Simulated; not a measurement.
Values are calculated unless marked as measured or tabulated.
Neutral bohrium, configuration [Rn] 5f14 6d4 7s2 7d1 (not the ground configuration). Code: a radial shooting solver on a logarithmic mesh with Libxc functionals. Model: scalar-relativistic Kohn-Sham, PBE, spin-polarised, spherical densities, point nucleus; open shells are filled with parallel spins first (spin-orbit coupling, left out, can overturn this in heavy ions). Some entries of the table are withheld. Estimate them.

orbital  occ.  eigenvalue (eV)  <r> (bohr)  <1/r> (bohr^-1)
1s down     1        -170801.4     0.01062            169.8
1s up       1        -170801.4     0.01062            169.8
2s up       1        -34011.92     0.04463            39.96
2s down     1        -34011.82     0.04463            39.96
2p up       3        -26212.14     0.04412            29.46
2p down     3        -26212.05     0.04412            29.46
3s up       1        -8992.312      0.1161            14.35
3s down     1        -8992.282      0.1161            14.35
3p up       3        -6899.953      0.1247            11.50
3p down     3        -6899.922      0.1247            11.50
3d up       5        -5533.409      0.1146            10.43
3d down     5        -5533.345      0.1146            10.43
4s up       1        -2499.947      0.2482            6.273
4s down     1        -2499.871      0.2482            6.273
4p up       3        -1823.096      0.2758            5.191
4p down     3        -1823.028      0.2758            5.191
4d up       5        -1302.394      0.2847            4.661
4d down     5        -1302.312      0.2847            4.661
4f up       7        -800.4516      0.2720            4.313
4f down     7        -800.3744      0.2720            4.313
5s up       1        -618.0392      0.4952            2.942
5s down     1        -617.8497      0.4952            2.942
5p up       3        -396.7642      0.5697            2.433
5p down     3        -396.6045      0.5697            2.432
5d up       5        -211.9144      0.6492            2.063
5d down     5        -211.7607      0.6490            2.063
6s up       1        -105.0688       1.051            1.285
6s down     1        -104.1689       1.045            1.293
6p up       3         -50.7396       1.332           0.9772
6p down     3         -48.9388       1.320           0.9881
5f up       7         -42.6878      0.8326            1.572
5f down     7         -42.2481      0.8266            1.580
7s up       1         -12.7952       2.653              (1)
6d up       4         -10.8649         (2)           0.6275
7s down     1         -10.8048       2.749              (3)
6d down     0          -8.4847         (4)           0.6192
7d up       1          -0.8030       10.14           0.1162

Answer. 
(1) 7s up <1/r> (bohr^-1): 0.4765
(2) 6d up <r> (bohr): 2.036
(3) 7s down <1/r> (bohr^-1): 0.4586
(4) 6d down <r> (bohr): 2.087

Run time: the run behind this took 0.68 s on one thread (processor not recorded).
